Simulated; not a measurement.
Kohn–Sham single points on CH5BSSn.

```yaml
crystal:
  periodic: [false, false, false]
  atoms:
    - {symbol: S, position_ang: [-0.964577, 0.385411, 1.556616]}
    - {symbol: Sn, position_ang: [-1.385852, -0.526941, -0.996895]}
    - {symbol: B, position_ang: [0.463301, 0.631547, 0.362516]}
    - {symbol: C, position_ang: [0.900346, -0.569179, -0.394384]}
    - {symbol: H, position_ang: [-0.726944, -0.893186, 1.901157]}
    - {symbol: H, position_ang: [-1.408427, 1.190903, -1.423810]}
    - {symbol: H, position_ang: [0.703351, 1.775059, 0.137403]}
    - {symbol: H, position_ang: [0.886650, -1.565592, 0.043660]}
    - {symbol: H, position_ang: [1.620651, -0.474221, -1.203364]}
basis:
  gaussian: {orbitals: def2-TZVPP}
hamiltonian: {xc: {name: LC-wPBE}}
output: {orbitals: {seedname: orbitals}}
```

```sh
$ dft run in.yaml --threads 4 --pin off --events-out ev --progress --plain --max-ram 10444MiB
```

Shortened log:

```
Functional definition: LC-wPBE
1316 factors; their error is unknown
435 factors; integrals over basis functions are off by at most 2.2e-5 eV
mean field evaluation 1: about -18454.8119 eV, gradient 4.3e1 eV
mean field evaluation 2: about -18455.9281 eV, gradient 3.8e1 eV
mean field evaluation 4: about -18459.5349 eV, gradient 1.7e0 eV
mean field evaluation 8: about -18459.5436 eV, gradient 1.1e-1 eV
mean field evaluation 16: about -18459.5250 eV, gradient 7.2e-4 eV
mean field -18459.52504635 eV, -678.3750331378 hartree, gradient 2.8e-5 eV, S^2 0.000000; 0 other end points of the search recorded, 0 dependent functions left out
reference -18459.52504636 eV, -678.3750331381 hartree; 27, 27 occupied and 197, 197 virtual orbitals, 1316 factors
Total energy: -18459.52504636 eV, -678.3750331381 hartree
```

Run time 2.8 s (4 threads of an Arm Neoverse V1 on a shared host); peak host memory 0.41 GiB.

The same input with `hamiltonian: {xc: pbe, dispersion: d4}` and forces (abridged; 2.7 s):

```
Functional definition: PBE
mean field evaluation 16: about -18455.8788 eV, gradient 5.8e-4 eV
mean field -18455.87877459 eV, -678.2410351223 hartree, gradient 3.1e-5 eV, S^2 0.000000
Total energy: -18456.13508305 eV, -678.2504542844 hartree
Atom 0 force    -0.154591     0.270717     0.102296 eV/Å
Atom 1 force    -0.206035    -0.230529    -0.081351 eV/Å
Atom 2 force     0.031963     0.099201     0.054391 eV/Å
Atom 3 force     0.109413    -0.016731     0.003936 eV/Å
Atom 4 force     0.043406    -0.255033     0.070156 eV/Å
Atom 5 force     0.003444     0.193606    -0.041499 eV/Å
Atom 6 force     0.019160     0.134202    -0.016417 eV/Å
Atom 7 force     0.005197    -0.202004     0.074771 eV/Å
Atom 8 force     0.148044     0.006570    -0.166285 eV/Å
Dipole moment:    -0.036122    -0.332488     0.051234 e Å
```

With the line `hamiltonian: {xc: {name: r2SCAN0}, dispersion: d4}` (abridged; 6 s):

```
Functional definition: r2SCAN0
mean field evaluation 16: about -18462.5783 eV, gradient 3.9e-4 eV
mean field -18462.57833384 eV, -678.4872393835 hartree, gradient 9.1e-6 eV, S^2 0.000000
Total energy: -18462.64612959 eV, -678.4897308315 hartree
```

The same input with `hamiltonian: {xc: {name: PBE-QIDH}}` (abridged; 6.5 s):

```
Functional definition: PBE-QIDH
mean field evaluation 16: about -18441.2646 eV, gradient 9.1e-4 eV
mean field -18441.26459309 eV, -677.7039738580 hartree, gradient 4.3e-6 eV, S^2 0.000000
11 core orbitals not correlated: weight in the atoms' cores, before any rotation towards them, 1.000 or more for the frozen orbitals, at most 0.000 for the correlated occupied ones
second order -24.18187617 eV of doubles, -0.00000000 eV of singles
Total energy: -18449.32523238 eV, -678.0001968883 hartree
```

Changing it to `hamiltonian: {xc: r2scan, dispersion: d4}` and forces (abridged; 5.5 s):

```
Functional definition: r2SCAN
mean field evaluation 16: about -18463.6351 eV, gradient 8.7e-3 eV
mean field -18463.63510923 eV, -678.5260751628 hartree, gradient 3.1e-5 eV, S^2 0.000000
Total energy: -18463.69054901 eV, -678.5281125370 hartree
Atom 0 force    -0.076650     0.012161     0.060663 eV/Å
Atom 1 force    -0.030330    -0.004854     0.005147 eV/Å
Atom 2 force     0.075321     0.077464    -0.041739 eV/Å
Atom 3 force     0.041286    -0.041343    -0.026292 eV/Å
Atom 4 force    -0.000870    -0.020474     0.001153 eV/Å
Atom 5 force     0.000734     0.000706    -0.010434 eV/Å
Atom 6 force    -0.011519    -0.033136     0.013775 eV/Å
Atom 7 force     0.004167     0.018259    -0.012547 eV/Å
Atom 8 force    -0.002138    -0.008782     0.010274 eV/Å
Dipole moment:    -0.009973    -0.325742     0.062011 e Å
```

Changing it to `hamiltonian: {xc: {name: wB97X-V}}` (abridged; 8.5 s):

```
Functional definition: wB97X-V
mean field evaluation 16: about -18460.5537 eV, gradient 5.8e-4 eV
mean field -18460.55371029 eV, -678.4128358403 hartree, gradient 2.6e-5 eV, S^2 0.000000
Total energy: -18460.55370804 eV, -678.4128357578 hartree
```
